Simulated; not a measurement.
Gas-phase electronic energies from the program, PBE0-D4/def2-TZVP geometries. CCSD(T)/CBS adds triple-zeta CCSD(T) − MP2 to the extrapolated MP2 energy (def2 sets, frozen cores). This one scheme is used for every species. Functionals use def2-TZVPP. B3LYP here is the variant with VWN-RPA as its local correlation; programs differ in this. Elements past krypton have def2 core potentials. For In outer-core shells are correlated without core-valence functions, which leaves a few kJ/mol of doubt a bond. One conformer a species, not always the lowest.

`OC#C[SiH3]` + `C[O][In]([OH])[OH]` → `C[O][In]([OH])[O][SiH3]` + `C#CO`  (ligand exchange at the Si–C bond)

Problem. Is it downhill or uphill in electronic energy at CCSD(T)/CBS, and by how much? (Estimate.)

Solution. The calculation gave: Downhill: ΔE = -13.9 kcal/mol.

Problem. What do these levels give: r2SCAN-D4, B2PLYP, PBE0, B3LYP, HF/def2-QZVPP, HF/CBS(def2)? (An estimate is asked.)

Solution. Computed: r2SCAN-D4 -12.0, B2PLYP -12.9, PBE0 -10.7, B3LYP -12.0, HF/def2-QZVPP -17.2, HF/CBS(def2) -17.3 kcal/mol.

Largest T1 diagnostic among the species: 0.017.

The D4 term adds −1.3 kcal/mol with B3LYP and −0.8 kcal/mol with PBE0; it sums over pairs of atoms, weighted by their polarisabilities, and B3LYP, whose exchange is more repulsive, gets the larger term. In def2-TZVPP, CCSD(T) changes the Hartree–Fock value by +2.9 kcal/mol (the triples alone add +0.6 kcal/mol) and MP2 changes it by +3.4 kcal/mol. From PBE to PBE0 (25 % exact exchange), in def2-TZVPP and without D4, ΔE moves by −1.8 kcal/mol.

Wall times of runs on species here (5 to 13 atoms): PBE0-D4/def2-TZVPP single point (4 runs), 0.45 to 12 s each on 2 to 4 threads; PBE0-D4/def2-TZVP vibrational analysis (2 runs), 10 to 81 s each on 4 threads. They ran on AMD EPYC 7R13 or Arm Neoverse V2 (where recorded). Some hosts were shared with other jobs. The program was a development build.
